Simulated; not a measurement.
Reactions of C2H9ClSi2 (`C[SiH](C)[SiH2]Cl`).

Program: an electronic-structure code. Geometries: PBE0-D4/def2-TZVP. ΔE: electronic, gas phase. CCSD(T)/CBS adds triple-zeta CCSD(T) − MP2 to the extrapolated MP2 energy (def2 sets, frozen cores). This one scheme is used for every species. DFT in def2-TZVPP. B3LYP here is the variant with VWN-RPA as its local correlation; programs differ in this. For Br outer-core shells are correlated without core-valence functions, which leaves a few kJ/mol of doubt a bond. Scalar relativity is left out up to krypton. One conformer a species, not always the lowest. Close contacts that the SMILES don't draw, and that count in the energies: Cl···B 2.28 Å in `B[SiH2][SiH2]Cl`.

| reaction | CCSD(T)/CBS(def2) (kcal/mol) |
| --- | --- |
| `C[SiH](C)[SiH2]Cl` → `C[SiH2]Cl` + `C[SiH]` | 54.3 |
| `C[SiH](C)[SiH2]Cl` + `B[SiH2]Br` → `C[SiH](C)Br` + `B[SiH2][SiH2]Cl` | -3.7 |
| `C[SiH](C)[SiH2]Cl` + H₂ → `C[SiH2][SiH2]Cl` + CH₄ | -5.9 |
| `C[SiH](C)[SiH2]Cl` + `CO[SiH](O)F` → `CO[SiH](F)O[SiH2]Cl` + `C[SiH2]C` | ? |
| `C[SiH](C)[SiH2]Cl` + `BO` → `BO[SiH](C)C` + `[SiH3]Cl` | ? |
| `C[SiH](C)[SiH2]Cl` + `[NH2][AlH2]` → `C[SiH](C)[AlH][NH2]` + `[SiH3]Cl` | 1.6 |
| `C[SiH](C)[SiH2]Cl` → `[SiH3]CC[SiH2]Cl` | 13.4 |
| `C[SiH](C)[SiH2]Cl` + H–F → `C[SiH](F)[SiH2]Cl` + CH₄ | ? |
| `C[SiH](C)[SiH2]Cl` + `[SiH3]N[SiH2]Cl` → `[SiH3]N([SiH2]Cl)[SiH2]Cl` + `C[SiH2]C` | -15.1 |
| `C[SiH](C)[SiH2]Cl` → `[SiH3]CC([SiH3])Cl` | 51.6 |

Question: Fill in the missing values. (Estimate.)

Answer: the program gave: `C[SiH](C)[SiH2]Cl` + `CO[SiH](O)F` → `CO[SiH](F)O[SiH2]Cl` + `C[SiH2]C`: -28.4 kcal/mol; `C[SiH](C)[SiH2]Cl` + `BO` → `BO[SiH](C)C` + `[SiH3]Cl`: -22.9 kcal/mol; `C[SiH](C)[SiH2]Cl` + H–F → `C[SiH](F)[SiH2]Cl` + CH₄: -31.5 kcal/mol.

Largest T1 diagnostic: 0.014, for `BO`.

Wall-clock times of runs on species here (2 to 15 atoms): PBE0-D4/def2-TZVPP single point (23 runs), 0.05 to 8.5 s each on 2 to 4 threads, plus one NVIDIA H100 GPU for 5 of the runs; PBE0-D4/def2-TZVP vibrational analysis (16 runs), 0.15 s to 7.8 min each on 2 to 4 threads. They ran on various AMD EPYC, Arm Neoverse and Intel Xeon processors (where recorded). Some hosts and some GPUs were shared, so the times are rough. The program was a development build.
